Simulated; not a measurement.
Reactions of CH8N2Si (`NCN[SiH3]`).

Calculated with an electronic-structure code (gas phase, PBE0-D4/def2-TZVP geometries, no zero-point term in ΔE). CCSD(T)/CBS is the MP2 limit (def2-TZVPP, def2-QZVPP) plus CCSD(T) − MP2 in def2-TZVPP, frozen cores. This one scheme is used for every species. Elements past krypton have def2 core potentials. For Sb outer-core shells are correlated without core-valence functions, which leaves a few kJ/mol of doubt a bond. Each species was taken in one conformer, which may not be the lowest.

Q: Order these by ΔE at CCSD(T)/CBS, lowest first. (Estimate.)
A. `NCN[SiH3]` + `[OH][SbH2]` → `[SiH3][O][SbH2]` + `NCN`
B. `NCN[SiH3]` + `CBN[SiH3]` → `CBN([SiH3])[SiH3]` + `NCN`
C. `NCN[SiH3]` + `CCS` → `CCSCN` + `N[SiH3]`
D. `NCN[SiH3]` + `N[SiH2][SiH2]F` → `N[SiH2][SiH](F)[SiH3]` + `NCN`

A: A (-0.56 eV), C (-0.24 eV), B (+0.06 eV), D (+0.48 eV).

Largest T1 diagnostic: 0.014, for `[OH][SbH2]`.

Wall-clock times of runs on species here: PBE0-D4/def2-TZVP vibrational analysis (8 runs), 15 s to 3.5 min each. They ran on 2 to 4 threads of various AMD EPYC, Arm Neoverse and Intel Xeon processors, plus one NVIDIA H100 GPU for one of the runs. Shared hosts and GPUs; development build.
